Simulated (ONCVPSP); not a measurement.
**PBEsol ONCV dataset for strontium, fully relativistic all-electron reference.**

| Item | Value |
| --- | --- |
| Element | strontium (Sr) |
| Generator | ONCVPSP 4.0.1 |
| Type | optimised norm-conserving Vanderbilt (ONCV) |
| Functional | PBEsol |
| Relativity | fully relativistic |
| Frozen core | [Kr] |
| Valence charge | 2 |
| Reference configuration | 4d0.5 5s1.5 |
| Partial waves | 5s: rc 3.90 bohr, ncon 3, nbas 8, qcut 1.3 1/bohr, 2 projectors, debl 2.1 Ha; p scattering state at 0.35 Ha: rc 3.35 bohr, ncon 3, nbas 6, qcut 2.5 1/bohr, 1 projector; 4d: rc 3.30 bohr, ncon 4, nbas 9, qcut 4.5 1/bohr, 2 projectors, debl 1.6 Ha |
| Local potential | polynomial inside 2.65 bohr (lpopt 5, dvloc0 6 Ha) |
| Core correction | Teter function fitted to the true core (icmod 2), fcfact 0.75 |

Open shells are filled in proportion to 2j + 1.

In the p channel the program set the typed energies aside and used 0.050 Ha (j = l + 1/2; the other j can differ).

All-electron outer shells of the reference configuration (PBEsol, scalar-relativistic, ld1.x):

```json
{"shell": "4p", "level (eV)": "-22.26", "outermost node (bohr)": "0.61", "outermost maximum (bohr)": "1.33"}
{"shell": "5s", "level (eV)": "-3.38", "outermost node (bohr)": "1.65", "outermost maximum (bohr)": "3.72"}
{"shell": "4d", "level (eV)": "-1.04", "outermost node (bohr)": "0.65", "outermost maximum (bohr)": "2.17"}
```

(1) Estimate the cutoffs (Ha) at which the residual kinetic energy of the hardest occupied pseudo-wave falls to 1 and 0.1 mHa per electron.

(2) What does a ghost test show?

(3) Tests: 4d0 5s2; 4d0 5s1; 4d0 5s1.5; 4d1 5s0. Which has the largest error in its energy relative to the reference configuration, and how large is it?

Results:

(1) 6.4 Ha and 11 Ha. The cutoffs count occupied waves only; projector 2 of the s channel, the hardest unoccupied one, needs 17 Ha at the loose tolerance.

(2) No bound ghost flagged; GHOST(+) flagged for s at 67.7 eV, p3/2 at 269.5 eV, p1/2 at 274.5 eV.

(3) 4d1 5s0, with +11 meV (all-electron minus pseudo) on +6.48 eV.

Run time: the ONCVPSP run behind this took 7.2 s on one thread (processor not recorded).
